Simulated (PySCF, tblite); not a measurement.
Isomers of C6H8O. All values are computed: GFN2-xTB (tblite) harmonic vibrations without scaling, gas phase. Errors from tens to a few hundred cm⁻¹ against measured bands are possible. One conformer each.

Electronic energies: PBE0/pcSseg-1 single points on the GFN2-xTB geometries (PySCF, gas phase).

```tsv
SMILES	electronic energy, lowest = 0 (kJ/mol)
CC=C=CC(C)=O	0.0
C=C[C@@H]1C=COC1	7.7
C=C=C(C=C)CO	102.6
C=C1C[C@H]1C(C)=O	22.6
C=C=C=CCOC	176.6
```

Task: How do GFN2-xTB zero-point energies change the relative energies?

Result: 
```tsv
SMILES	ZPE (kJ/mol)	of it from modes above 1550 cm⁻¹	electronic (kJ/mol)	with ZPE, lowest = 0 (kJ/mol)	lowest mode (cm⁻¹)	rings
CC=C=CC(C)=O	312.9	167.8	0.0	0.0	49	0
C=C[C@@H]1C=COC1	321.5	166.3	7.7	16.4	64	1
C=C1C[C@H]1C(C)=O	315.8	168.2	22.6	25.5	54	1
C=C=C(C=C)CO	310.9	170.3	102.6	100.7	84	0
C=C=C=CCOC	308.5	165.1	176.6	172.3	36	0
```

The zero-point energies span 13.0 kJ/mol, from `C=C=C=CCOC` to `C=C[C@@H]1C=COC1`. The order is unchanged.

Task: And how do the electronic energies of GFN2-xTB itself compare?

Result: `CC=C=CC(C)=O` 53.9; `C=C[C@@H]1C=COC1` 0.0; `C=C1C[C@H]1C(C)=O` 46.2; `C=C=C(C=C)CO` 144.1; `C=C=C=CCOC` 176.9 kJ/mol, lowest = 0. Against the energies above, taken from the same isomer `CC=C=CC(C)=O`, the largest difference is 61.6 kJ/mol.

Task: What do entropy and thermal enthalpy add at 298.15 K and 1 bar (rigid rotor, harmonic oscillator, one conformer each)?

Result: 
| SMILES | point group | symmetry number | S (J/(mol K)) | H − H(0) (kJ/mol) | ZPE + H − H(0) − TS (kJ/mol) |
| --- | --- | --- | --- | --- | --- |
| CC=C=CC(C)=O | C1 | 1 | 383.9 | 25.31 | 223.7 |
| C=C[C@@H]1C=COC1 | C1 | 1 | 343.6 | 20.27 | 239.4 |
| C=C1C[C@H]1C(C)=O | C1 | 1 | 360.1 | 22.70 | 231.2 |
| C=C=C(C=C)CO | C1 | 1 | 370.0 | 24.47 | 225.0 |
| C=C=C=CCOC | C1 | 1 | 384.6 | 25.50 | 219.4 |

Wall time of the runs with 15 atoms in the input, where recorded: PBE0/pcSseg-1 NMR shielding in PySCF (5 runs), 14 to 24 s each. They ran on one thread of Arm Neoverse V1 or Arm Neoverse V2 (where recorded). Some hosts were shared with other jobs.
